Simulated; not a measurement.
Reactions of CH5BFNO, SMILES `COB(N)F`.

Program: an electronic-structure code. Geometries: PBE0-D4/def2-TZVP. ΔE: electronic, gas phase. CCSD(T)/CBS is the MP2 limit (def2-TZVPP, def2-QZVPP) plus CCSD(T) − MP2 in def2-TZVPP, frozen cores. Small cases extrapolate CCSD(T) itself. Functionals use def2-TZVPP. For Br outer-core shells are correlated without core-valence functions, which leaves a few kJ/mol of doubt a bond. Scalar relativity is left out up to krypton. One conformer a species, not always the lowest.

```tsv
reaction	CCSD(T)/CBS(def2) (kJ/mol)
`COB(N)F` + NH₃ → `NB(N)F` + CH₃OH	34
`COB(N)F` + CH₃OH → `COB(F)OC` + NH₃	-28
`COB(N)F` → `NC(O)BF`	?
`COB(N)F` + HBr → `COB(N)Br` + H–F	50
`COB(N)F` + H₂O → `NB(O)F` + CH₃OH	?
`COB(N)F` + HBr → `COB(F)Br` + NH₃	26
`COB(N)F` + H₂S → `COB(F)S` + NH₃	41
`COB(N)F` + `CSC` → `CSCB(N)F` + CH₃OH	110
`COB(N)F` + H₂S → `COB(N)S` + H–F	?
`COB(N)F` + `NB(F)F` → `CNB(F)F` + `NB(O)F`	-14
```

Problem. Fill in the missing values. (Estimate.)

Solution. Computed: `COB(N)F` → `NC(O)BF`: +302.9 kJ/mol; `COB(N)F` + H₂O → `NB(O)F` + CH₃OH: +11.8 kJ/mol; `COB(N)F` + H₂S → `COB(N)S` + H–F: +80.9 kJ/mol.

Largest T1 diagnostic: 0.013, for `NC(O)BF`.

Extrapolated directly: `COB(N)F` + H₂S → `COB(F)S` + NH₃.

Wall times of runs on species here: PBE0-D4/def2-TZVP vibrational analysis (14 runs), 0.8 s to 3.6 min each. They ran on 2 to 4 threads of AMD EPYC 7R13 or Arm Neoverse V1 (where recorded). Some shared hosts; development build.
